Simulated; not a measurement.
Reaction (formal exchange of groups at a C–O bond): `C[O][Ga]([OH])[O]C` + `[NH2][SbH2]` → `[CH3][SbH][NH2]` + `C[O][Ga]([OH])[OH]`

Isolated molecules relaxed with PBE0-D4/def2-TZVP; ΔE leaves out vibrations. CBS: MP2 limit from def2 TZ/QZ plus the TZ coupled-cluster correction, frozen cores. DFT in def2-TZVPP. B3LYP here is the variant with VWN-RPA as its local correlation; programs differ in this. def2 core potentials past Kr. For Ga, Sb outer-core shells are correlated without core-valence functions, which leaves a few kJ/mol of doubt a bond. Scalar relativity is left out up to krypton. Each species was taken in one conformer, which may not be the lowest.

(1) Is it downhill or uphill in electronic energy at CCSD(T)/CBS, and by how much? (Estimate.)

(2) What do these levels give: PBE-D4, r2SCAN-D4, ωB97X-V, ωB97M-V, PBE, r2SCAN, PBE0, B3LYP, CCSD/def2-TZVPP, HF/def2-QZVPP, SCS-MP2/def2-QZVPP, CCSD/CBS(def2)? (Best estimate.)

Largest T1 diagnostic among the species: 0.014.

## Answers

(1) The calculation gave: Downhill: ΔE = -0.98 eV.

(2) The calculation gave: PBE-D4 -0.88, r2SCAN-D4 -0.89, ωB97X-V -0.84, ωB97M-V -0.89, PBE -0.87, r2SCAN -0.89, PBE0 -0.88, B3LYP -0.82, CCSD/def2-TZVPP -0.89, HF/def2-QZVPP -0.75, SCS-MP2/def2-QZVPP -0.98, CCSD/CBS(def2) -0.96 eV.

In def2-TZVPP, CCSD(T) changes the Hartree–Fock value by −0.16 eV (the triples alone add −0.02 eV) and MP2 changes it by −0.27 eV.

Wall times of runs on species here (6 to 13 atoms): PBE-D4/def2-TZVPP single point (4 runs), 1.2 to 7 s each on 2 threads, plus one NVIDIA H100 GPU for one of the runs; PBE0-D4/def2-TZVP vibrational analysis (2 runs), 32 s to 2.1 min each on 2 threads. They ran on various AMD EPYC, Arm Neoverse and Intel Xeon processors. The hosts and some GPUs were shared with other jobs. The program was a development build.
